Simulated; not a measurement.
Single points on FeCpCl(CO)(phosphinine) (C11H10ClFeOP).

```yaml
crystal:
  periodic: [false, false, false]
  atoms:
    - {symbol: Fe, position_ang: [1.041212, 0.481079, 0.890339]}
    - {symbol: C, position_ang: [-0.475384, 0.558804, 2.299344]}
    - {symbol: C, position_ang: [0.601735, 1.435721, 2.655834]}
    - {symbol: C, position_ang: [1.794454, 0.645847, 2.830711]}
    - {symbol: C, position_ang: [1.437079, -0.721816, 2.587451]}
    - {symbol: C, position_ang: [0.050044, -0.788884, 2.275101]}
    - {symbol: H, position_ang: [-1.515912, 0.858818, 2.123466]}
    - {symbol: H, position_ang: [0.528134, 2.524749, 2.770618]}
    - {symbol: H, position_ang: [2.795134, 1.017586, 3.078740]}
    - {symbol: H, position_ang: [2.139477, -1.562853, 2.549435]}
    - {symbol: H, position_ang: [-0.509158, -1.699817, 2.028638]}
    - {symbol: Cl, position_ang: [2.807694, -0.554230, -0.153701]}
    - {symbol: C, position_ang: [1.511280, 1.974620, 0.126081]}
    - {symbol: O, position_ang: [1.829377, 2.985504, -0.356875]}
    - {symbol: P, position_ang: [-0.175800, -0.126995, -0.774399]}
    - {symbol: C, position_ang: [-1.890148, -0.398690, -0.835768]}
    - {symbol: C, position_ang: [-2.552425, -0.779099, -2.011262]}
    - {symbol: C, position_ang: [-1.916411, -0.955130, -3.251314]}
    - {symbol: C, position_ang: [-0.532320, -0.772280, -3.426906]}
    - {symbol: C, position_ang: [0.348753, -0.408375, -2.404160]}
    - {symbol: H, position_ang: [-2.469879, -0.274546, 0.092204]}
    - {symbol: H, position_ang: [-3.641477, -0.945449, -1.956239]}
    - {symbol: H, position_ang: [-2.525354, -1.248312, -4.119627]}
    - {symbol: H, position_ang: [-0.110308, -0.933286, -4.433391]}
    - {symbol: H, position_ang: [1.430174, -0.312964, -2.584308]}
basis:
  gaussian: {orbitals: def2-TZVP, initial_orbitals: start.molden}
hamiltonian: {xc: r2scan, dispersion: d4}
scf: {omitted_lower_state_checks: [starts]}
output: {forces: true, orbitals: {seedname: orbitals}}
```

The file start.molden holds the orbitals of an earlier run on this structure, at another level or in another basis.

```sh
$ dft run in.yaml --threads 6 --pin off --events-out ev --progress --plain --max-ram 7833MiB
```

It prints (some lines left out):

```
Functional definition: r2SCAN
3533 factors; their error is unknown
mean field evaluation 1: about -69814.8118 eV, gradient 1.2e1 eV
mean field evaluation 2: about -69815.0386 eV, gradient 3.5e-1 eV
mean field evaluation 4: about -69814.9542 eV, gradient 5.7e-3 eV
mean field evaluation 8: about -69814.9542 eV, gradient 2.5e-5 eV
mean field -69814.95420170 eV, -2565.6522446368 hartree, gradient 2.5e-5 eV, S^2 0.000000; 0 other end points of the search recorded, 0 dependent functions left out
reference -69814.95421919 eV, -2565.6522452797 hartree; 71, 71 occupied and 480, 480 virtual orbitals, 3533 factors
Total energy: -69815.24801067 eV, -2565.6630419175 hartree
Atom 0 at     1.041212     0.481079     0.890339 Å, force     0.141841    -0.139704    -0.365098 eV/Å
Atom 1 at    -0.475384     0.558804     2.299344 Å, force     0.031760     0.059663     0.087790 eV/Å
Atom 2 at     0.601735     1.435721     2.655834 Å, force    -0.079791    -0.004273     0.148264 eV/Å
Atom 3 at     1.794454     0.645847     2.830711 Å, force    -0.036478    -0.019111    -0.018525 eV/Å
Atom 4 at     1.437079    -0.721816     2.587451 Å, force    -0.056988    -0.003094     0.077017 eV/Å
Atom 5 at     0.050044    -0.788884     2.275101 Å, force     0.088552    -0.023547     0.023279 eV/Å
Atom 6 at    -1.515912     0.858818     2.123466 Å, force     0.583197    -0.157934     0.065534 eV/Å
Atom 7 at     0.528134     2.524749     2.770618 Å, force     0.046917    -0.590656    -0.100784 eV/Å
Atom 8 at     2.795134     1.017586     3.078740 Å, force    -0.545362    -0.193245    -0.162347 eV/Å
Atom 9 at     2.139477    -1.562853     2.549435 Å, force    -0.391231     0.471619     0.005109 eV/Å
Atom 10 at    -0.509158    -1.699817     2.028638 Å, force     0.308738     0.502068     0.105672 eV/Å
Atom 11 at     2.807694    -0.554230    -0.153701 Å, force    -0.000090     0.018613     0.079534 eV/Å
Atom 12 at     1.511280     1.974620     0.126081 Å, force     0.361500     1.362807    -0.583498 eV/Å
Atom 13 at     1.829377     2.985504    -0.356875 Å, force    -0.412843    -1.341213     0.625011 eV/Å
Atom 14 at    -0.175800    -0.126995    -0.774399 Å, force    -0.412698    -0.159614    -0.543154 eV/Å
Atom 15 at    -1.890148    -0.398690    -0.835768 Å, force     0.000329     0.018516    -0.029039 eV/Å
Atom 16 at    -2.552425    -0.779099    -2.011262 Å, force     0.047763    -0.003548    -0.029668 eV/Å
Atom 17 at    -1.916411    -0.955130    -3.251314 Å, force     0.041531     0.036792     0.089368 eV/Å
Atom 18 at    -0.532320    -0.772280    -3.426906 Å, force    -0.017172    -0.004354     0.040446 eV/Å
Atom 19 at     0.348753    -0.408375    -2.404160 Å, force    -0.023946    -0.012565     0.042840 eV/Å
Atom 20 at    -2.469879    -0.274546     0.092204 Å, force     0.271015    -0.073920    -0.477157 eV/Å
Atom 21 at    -3.641477    -0.945449    -1.956239 Å, force     0.533359     0.077420    -0.036331 eV/Å
Atom 22 at    -2.525354    -1.248312    -4.119627 Å, force     0.308733     0.147005     0.440938 eV/Å
Atom 23 at    -0.110308    -0.933286    -4.433391 Å, force    -0.217359     0.078073     0.493117 eV/Å
Atom 24 at     1.430174    -0.312964    -2.584308 Å, force    -0.571278    -0.045798     0.021681 eV/Å
Dipole moment:    -0.987996    -0.091659     0.293146 e Å
Checks for a lower state left out: starts
```

It took 49 s on 6 threads of Intel Xeon on a shared host, peak host memory 2.2 GiB.

First input, but with `gaussian: {orbitals: STO-3G}`, `hamiltonian: {xc: hf}`, `output: {orbitals: {seedname: orbitals}}` (abridged; 5.5 s):

```
Functional definition: HF
mean field evaluation 16: about -68878.6170 eV, gradient 4.8e-4 eV
mean field -68878.61700739 eV, -2531.2424874180 hartree, gradient 5.7e-5 eV, S^2 0.000000
Total energy: -68878.61700739 eV, -2531.2424874180 hartree
Checks for a lower state left out: starts
```

As the first input, with `gaussian: {orbitals: 6-31G}`, `hamiltonian: {xc: hf}`, `output: {orbitals: {seedname: orbitals}}` (abridged; 11 s):

```
Functional definition: HF
mean field evaluation 16: about -69642.0229 eV, gradient 2.2e-5 eV
mean field -69642.02290080 eV, -2559.2971365458 hartree, gradient 2.5e-5 eV, S^2 0.000000
Total energy: -69642.02290080 eV, -2559.2971365458 hartree
Checks for a lower state left out: starts
```

First input, but with `hamiltonian: {xc: pbe, dispersion: d4}`, `output: {orbitals: {seedname: orbitals}}` (abridged; 23 s):

```
Functional definition: PBE
mean field -69792.27106137 eV, -2564.8186546050 hartree, gradient 1.2e-5 eV, S^2 0.000000
Total energy: -69793.34441840 eV, -2564.8580997483 hartree
Checks for a lower state left out: starts
```

As the first input, with `gaussian: {orbitals: def2-SVP, initial_orbitals: start.molden}`, `correlation: {method: mp2}`, `output: {orbitals: {seedname: orbitals}}` and without the key `hamiltonian` (abridged; 37 s):

```
Functional definition: HF
mean field -69633.04113861 eV, -2558.9670628735 hartree, gradient 3.7e-6 eV, S^2 0.000000; unrestricted orbitals would lower it
mean field evaluation 16: about -69633.4019 eV, gradient 3.4e-1 eV
27 core orbitals not correlated: weight in the atoms' cores, before any rotation towards them, 1.000 or more for the frozen orbitals, at most 0.000 for the correlated occupied ones
second order -64.47061755 eV of doubles, -0.00000000 eV of singles
Total energy: -69697.51175617 eV, -2561.3363143688 hartree
Checks for a lower state left out: starts
```

Geometry: PBE-D4/def2-SVP.

The 6-31G sets use Cartesian d functions. Correlated methods freeze 27 core orbitals; core or outer-core shells of Fe are correlated, in sets that lack core-valence functions. The restricted singlet is unstable towards broken spin symmetry in Hartree–Fock (as tested in another run); at r2SCAN-D4/def2-TZVP, HF/STO-3G, HF/6-31G, PBE-D4/def2-TZVP this wasn't settled. At MP2/def2-SVP the restricted singlet (for correlated methods, its reference) is unstable: a solution with broken spin symmetry lies lower.
